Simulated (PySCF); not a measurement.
Series: strange bonding at carbon and silicon. All species are isolated molecules in the gas phase. Each species was relaxed from one start; no search for lower structures was made at this level. Strings in code marks are SMILES.

The LUMO from two functionals at the same geometries (B3LYP-D3(BJ)/def2-SVP), both in PySCF: PBE-D3(BJ)/def2-SVP and B3LYP-D3(BJ)/def2-SVP. B3LYP has the VWN-RPA correlation part, as in Gaussian. The disilyne relaxed to a folded form whose silyl groups lean over the central Si–Si bond, not to the trans-bent chain. LUMOs near or above zero depend strongly on the basis, which has no diffuse functions here. 

```json
[
 {"species": "[1.1.1]propellane `C1C23CC12C3`", "B3LYP-D3(BJ)/def2-SVP (eV)": "0.23"},
 {"species": "pentasila[1.1.1]propellane `[SiH2]1[Si]23[SiH2][Si]12[SiH2]3`", "B3LYP-D3(BJ)/def2-SVP (eV)": "-2.62"},
 {"species": "diboryne with two imidazolylidenes `[B-](#[B-]c1[nH]cc[nH+]1)c1[nH]cc[nH+]1`", "B3LYP-D3(BJ)/def2-SVP (eV)": "0.13"},
 {"species": "disilyne with silyl groups `[SiH3][Si]#[Si][SiH3]`", "B3LYP-D3(BJ)/def2-SVP (eV)": "-2.34"},
 {"species": "twistane `C1CC2CC3CCC2CC13`", "B3LYP-D3(BJ)/def2-SVP (eV)": "1.14"}
]
```

Task: What does PBE-D3(BJ)/def2-SVP give for each?

Result: 
- [1.1.1]propellane `C1C23CC12C3`: -0.54
- pentasila[1.1.1]propellane `[SiH2]1[Si]23[SiH2][Si]12[SiH2]3`: -3.17
- diboryne with two imidazolylidenes `[B-](#[B-]c1[nH]cc[nH+]1)c1[nH]cc[nH+]1`: -0.47
- disilyne with silyl groups `[SiH3][Si]#[Si][SiH3]`: -2.99
- twistane `C1CC2CC3CCC2CC13`: 0.59
Over these rows, drawn at random from the members with no instability flagged (it was tested for open shells, ions and some series alone), PBE minus B3LYP-D3(BJ): mean -0.62 eV, from -0.77 eV to -0.54 eV.
